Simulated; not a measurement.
Values are calculated unless marked as measured or tabulated.
Ionisation of the einsteinium ion Es+, [Rn] 5f11 7s1, to [Rn] 5f11 as the strength of local exchange is varied. Code: a radial shooting solver on a logarithmic mesh with Libxc functionals. Model: Dirac Kohn-Sham, Slater X-alpha exchange (alpha = 2/3 is LDA exchange), no correlation, spin-unpolarised, spherical densities, finite nucleus; open shells fill j = l - 1/2 first; Fermi nuclear charge, rms radius 5.85 fm (estimated from 0.836 A^(1/3) + 0.57 fm).

alpha  E(Es+) (hartree)  exchange (hartree)  IE (eV)  -e of the level emptied (eV)  <r> of it (bohr)
0.667       -33942.5498           -522.7422   11.786                 8.819 (7s1/2)             3.573
0.682       -33954.3077           -534.6952   11.869                 8.901 (7s1/2)             3.562
0.741       -34000.5979           -581.7935   12.198                 9.229 (7s1/2)             3.516
0.763       -34017.8758           -599.3896   12.322                 9.354 (7s1/2)             3.499
0.838       -34076.8475           -659.5148   12.751                 9.786 (7s1/2)             3.443
0.904       -34128.8320           -712.6020   13.136                10.175 (7s1/2)             3.395

NIST Atomic Spectra Database: 12.2 +/- 0.4 eV (semi-empirical). The Delta-SCF value meets it near alpha = 0.74. Spin polarisation and multiplet splitting are left out, so open shells lie too high by an amount that depends on their filling.

Beside tabulated values, note that spin-unpolarised runs miss the spin-polarisation part of the exchange energy of open shells.

Timing: 12 timed runs behind this took 0.2 to 0.21 s of wall time each (median 0.21 s), on one thread (processor not recorded).
